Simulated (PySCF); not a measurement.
ZnCl, SMILES [Cl][Zn+], charge +1. Heavy atoms are numbered as in [Zn+:1][Cl:2].

The structure is a stationary point at B3LYP-D3(BJ)/def2-TZVP. The spin state was assumed, not searched.

The numbers are results of M06-2X/def2-TZVPD run with PySCF, not measurements.

Mulliken values depend strongly on the basis, most of all with diffuse functions as here. Atomic charges (e), one atom of each kind:

```csv
atom,IAO,meta-Löwdin,Mulliken
Zn1,1.48,(withheld),1.01
Cl2,-0.48,(withheld),-0.01
```

Question: Complete the blanks. (The exact figures need the calculation; the answer reports its results.)

Answer: 
- Zn1, meta-Löwdin: 1.41
- Cl2, meta-Löwdin: -0.41
